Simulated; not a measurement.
Polarisabilities and homonuclear dispersion coefficients (atomic units). Method: scalar-relativistic Kohn-Sham, exchange-only LDA, spin-unpolarised, spherical densities, finite nucleus; Fermi nuclear charge, rms radius of each element as measured or else 0.836 A^(1/3) + 0.57 fm; computed with a radial shooting solver on a logarithmic mesh with Libxc functionals. Response by self-consistent Sternheimer equations with the Hartree and adiabatic exchange-only LDA kernel, the relativistic mass of each level held fixed and spin-orbit coupling left out. For heavy and open-shell atoms this level of theory can miss by tens of per cent. "Uncoupled" leaves out the induced potential. Quadrupole and octupole values are given only where no p, d or f shell is open.

| species | configuration | alpha1 (bohr^3) | alpha1, uncoupled | alpha2 (bohr^5) | alpha3 (bohr^7) | C6 | C8 | recommended alpha1 |
|---|---|---|---|---|---|---|---|---|
| Fr | [Rn] 7s1 | 348.9 | 478.9 | 13930 | 694300 | 5881 | 1212000 | 317.8 +/- 2.4 |
| Fr+ | [Rn] | 21.29 | 36.57 | 135.4 | 1789 | 222.0 | 7366 | - |
| Fr2+ | [Hg] 6p5 | 15.06 | 25.40 | - | - | 133.6 | - | - |
| Fr3+ | [Hg] 6p4 | 11.12 | 18.57 | - | - | 84.57 | - | - |
| Fr4+ | [Hg] 6p3 | 8.395 | 14.05 | - | - | 55.02 | - | - |
| Fr5+ | [Hg] 6p2 | 6.415 | 10.87 | - | - | 36.31 | - | - |
| Fr6+ | [Hg] 6p1 | 4.920 | 8.537 | - | - | 24.07 | - | - |

Recommended values: Schwerdtfeger and Nagle, table of static dipole polarisabilities (2023 update), measured or computed.

Beside tabulated values, note that spin-unpolarised runs miss the spin-polarisation part of the exchange energy of open shells.

Cost: 7 timed runs behind this took 1.8 to 2.1 s of wall time each (median 1.8 s), on one thread (processor not recorded).
